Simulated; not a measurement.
Reactions of `CC(C)(C)NN`.

Isolated molecules relaxed with PBE0-D4/def2-TZVP; ΔE leaves out vibrations. CCSD(T)/CBS adds triple-zeta CCSD(T) − MP2 to the extrapolated MP2 energy (def2 sets, frozen cores). This one scheme is used for every species, atoms too. Functionals use def2-TZVPP. No spin–orbit coupling; open shells (•) take unrestricted orbitals. Spin–orbit coupling would lower the free atoms: a little for C. Bonds to Ga are less sure, by a few kJ/mol each and by 10 to 20 or more in all where they break to atoms, as the def2 sets lack core-valence functions. Scalar relativity is left out up to krypton. Each species was taken in one conformer, which may not be the lowest.

```csv
reaction,PBE0-D4 (eV),CCSD/CBS(def2) (eV),MP2/CBS(def2) (eV),HF/CBS(def2) (eV)
`CC(C)(C)NN` + `C=CNCC` → `C=CN(CC)C(C)(C)C` + `NN`,0.20,0.22,0.12,0.47
`CC(C)(C)NN` → 4 C• + 12 H• + 2 N•,70.59,69.22,70.77,50.41
`CC(C)(C)NN` → `NN` + `C=C(C)C`,1.01,0.90,1.04,0.51
`CC(C)(C)NN` + `[OH][Ga]([F])[Cl]` → `CC(C)(C)[O][Ga]([F])[Cl]` + `NN`,0.17,0.17,0.23,0.13
`CC(C)(C)NN` → `C[C](C)C`• + `[NH]N`•,2.78,3.00,3.47,1.65
```

Problem. Give the CCSD(T)/CBS values in the same order. (An estimate is asked.)

Solution. The calculation gave: 0.17, 70.17, 0.94, 0.17, 3.12 eV.

Largest T1 diagnostic: 0.021, for `[NH]N`•.

Wall times of runs on species here (5 to 26 atoms): PBE0-D4/def2-TZVPP single point (9 runs), 0.72 to 11 s each on 2 to 4 threads, plus one NVIDIA H100 GPU for 3 of the runs; PBE0-D4/def2-TZVP vibrational analysis (5 runs), 9 s to 2.1 min each on 2 to 4 threads. They ran on various AMD EPYC, Arm Neoverse and Intel Xeon processors (where recorded). Some hosts and some GPUs were shared, and the program was a development build.
